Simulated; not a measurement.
C28H12ClMnN4⁺, that is MnCl tetraethynylporphyrin with one electron fewer. Charge 1, multiplicity 6. Geometry PBE-D4/def2-SVP, that of the neutral quintet; atoms count from 1.

```
atom   x (Å)   y (Å)   z (Å)
  C1  -2.710  -4.320   3.377
  C2  -2.168  -3.445   2.710
  C3  -1.534  -2.427   1.937
  C4  -0.132  -2.486   1.781
  C5   0.691  -3.511   2.372
  C6   1.982  -3.239   2.003
  C7   1.937  -2.050   1.190
  N8   0.641  -1.592   1.070
  C9   3.082  -1.454   0.618
 C10   4.347  -2.073   0.845
 C11   5.434  -2.607   1.041
 C12   3.045  -0.281  -0.167
 C13   4.218   0.332  -0.735
 C14   3.789   1.437  -1.424
 C15   2.357   1.488  -1.269
 N16   1.914   0.440  -0.490
 C17   1.547   2.493  -1.842
 C18   2.180   3.502  -2.626
 C19   2.725   4.371  -3.299
 C20   0.146   2.555  -1.681
 C21  -0.675   3.590  -2.257
 C22  -1.967   3.318  -1.889
 C23  -1.923   2.118  -1.092
 N24  -0.626   1.666  -0.962
 C25  -3.069   1.518  -0.525
 C26  -4.337   2.127  -0.766
 C27  -5.427   2.650  -0.970
 C28  -3.030   0.350   0.267
 C29  -4.201  -0.250   0.854
 C30  -3.772  -1.355   1.544
 C31  -2.342  -1.418   1.371
 N32  -1.899  -0.365   0.598
 H33  -3.188  -5.093   3.961
 H34   0.309  -4.329   2.991
 H35   2.899  -3.783   2.251
 H36   6.391  -3.080   1.212
 H37   5.237  -0.049  -0.611
 H38   4.376   2.166  -1.991
 H39   3.205   5.134  -3.895
 H40  -0.291   4.417  -2.864
 H41  -2.881   3.870  -2.125
 H42  -6.388   3.109  -1.154
 H43  -5.218   0.140   0.744
 H44  -4.357  -2.074   2.125
Mn45  -0.026  -0.122  -0.180
Cl46  -0.291  -1.390  -2.048
```

Single mean-field runs in def2-TZVP are fitted with def2-universal-jkfit.

**Question.** Estimate the Mulliken populations of the heavy atoms from the PBE0/def2-TZVP orbitals of the program.

**Answer.** 
```
atom  charge (e)  spin (α − β)  d electrons
  C1        0.00          0.17            –
  C2        0.06         -0.08            –
  C3       -0.19          0.21            –
  C4        0.19         -0.06            –
  C5       -0.19          0.01            –
  C6       -0.19          0.01            –
  C7        0.19         -0.06            –
  N8       -0.16          0.00            –
  C9       -0.19          0.21            –
 C10        0.06         -0.08            –
 C11        0.00          0.17            –
 C12        0.20         -0.06            –
 C13       -0.19          0.01            –
 C14       -0.19          0.01            –
 C15        0.20         -0.06            –
 N16       -0.16          0.00            –
 C17       -0.19          0.21            –
 C18        0.06         -0.08            –
 C19        0.00          0.17            –
 C20        0.20         -0.06            –
 C21       -0.19          0.01            –
 C22       -0.19          0.01            –
 C23        0.20         -0.06            –
 N24       -0.16          0.00            –
 C25       -0.19          0.21            –
 C26        0.06         -0.08            –
 C27        0.00          0.17            –
 C28        0.20         -0.06            –
 C29       -0.19          0.01            –
 C30       -0.19          0.01            –
 C31        0.20         -0.06            –
 N32       -0.16          0.00            –
Mn45        0.30          3.99         5.22
Cl46       -0.39          0.25            –
```
Mulliken values depend strongly on the basis.

**Question.** Where does the spin sit?

**Answer.** Summed by element: C 0.79, N -0.01, H -0.02, Mn 3.99, Cl 0.25, of 5 unpaired in all. Largest on single atoms: Mn45 3.99, Cl46 0.25, C17 0.21.

**Question.** And the Mayer bond orders between heavy atoms (over 0.3, the first 40 of 41)?

**Answer.** N8–Mn45 0.67 (2.04 Å); N16–Mn45 0.66 (2.04 Å); N24–Mn45 0.67 (2.04 Å); N32–Mn45 0.66 (2.04 Å); Mn45–Cl46 1.01 (2.27 Å); C1–C2 2.59 (1.23 Å); C2–C3 1.29 (1.43 Å); C3–C4 1.21 (1.41 Å); C3–C31 1.21 (1.41 Å); C4–C5 1.23 (1.44 Å); C4–N8 1.22 (1.38 Å); C5–C6 1.51 (1.37 Å); C6–C7 1.23 (1.44 Å); C7–N8 1.22 (1.38 Å); C7–C9 1.21 (1.41 Å); C9–C10 1.29 (1.43 Å); C9–C12 1.21 (1.41 Å); C10–C11 2.59 (1.23 Å); C12–C13 1.23 (1.44 Å); C12–N16 1.22 (1.38 Å); C13–C14 1.51 (1.37 Å); C14–C15 1.23 (1.44 Å); C15–N16 1.22 (1.38 Å); C15–C17 1.21 (1.41 Å); C17–C18 1.29 (1.43 Å); C17–C20 1.21 (1.41 Å); C18–C19 2.59 (1.23 Å); C20–C21 1.23 (1.44 Å); C20–N24 1.22 (1.38 Å); C21–C22 1.51 (1.37 Å); C22–C23 1.23 (1.44 Å); C23–N24 1.22 (1.38 Å); C23–C25 1.21 (1.41 Å); C25–C26 1.29 (1.43 Å); C25–C28 1.21 (1.41 Å); C26–C27 2.59 (1.23 Å); C28–C29 1.23 (1.44 Å); C28–N32 1.22 (1.38 Å); C29–C30 1.51 (1.37 Å); C30–C31 1.23 (1.44 Å).
